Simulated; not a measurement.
Calculated with an electronic-structure code (gas phase, PBE0-D4/def2-TZVP geometries, no zero-point term in ΔE). CBS: MP2 limit from def2 TZ/QZ plus the TZ coupled-cluster correction, frozen cores. Functionals use def2-TZVPP. For Ga outer-core shells are correlated without core-valence functions, which leaves a few kJ/mol of doubt a bond. Scalar relativity is left out up to krypton. Each species was taken in one conformer, which may not be the lowest.

Reaction (β-hydride elimination): `CC(C)[O][GaH][Cl]` → `[Cl][GaH2]` + acetone

```
         level  ΔE (kJ/mol)
       PBE0-D4        133.2
        B2PLYP        118.8
           PBE        109.8
MP2/def2-TZVPP        147.1
```

(1) What does CCSD(T)/CBS give? (Best estimate.)

Largest T1 diagnostic among the species: 0.013.

## Answers

(1) The program gave: +138.8 kJ/mol. The listed levels differ from it by -5.6, -20.0, -29.0, 8.3 kJ/mol.

In def2-TZVPP, CCSD(T) changes the Hartree–Fock value by +44.3 kJ/mol (the triples alone add +3.6 kJ/mol) and MP2 changes it by +55.2 kJ/mol. From PBE to PBE0 (25 % exact exchange), in def2-TZVPP and without D4, ΔE moves by +10.5 kJ/mol.

CCSD(T)/CBS has its own doubt, a few kJ/mol and more with outer-core shells, so smaller differences from it don't rank the levels.

Wall times of runs on species here (4 to 14 atoms): PBE0-D4/def2-TZVPP single point (3 runs), 0.6 to 8.5 s each on 2 to 4 threads, plus one NVIDIA H100 GPU for one of the runs; PBE0-D4/def2-TZVP vibrational analysis (2 runs), 6 s to 2.3 min each on 2 to 4 threads. They ran on AMD EPYC 7R13 or Arm Neoverse V2 (where recorded). Some hosts and some GPUs were shared, and the program was a development build.
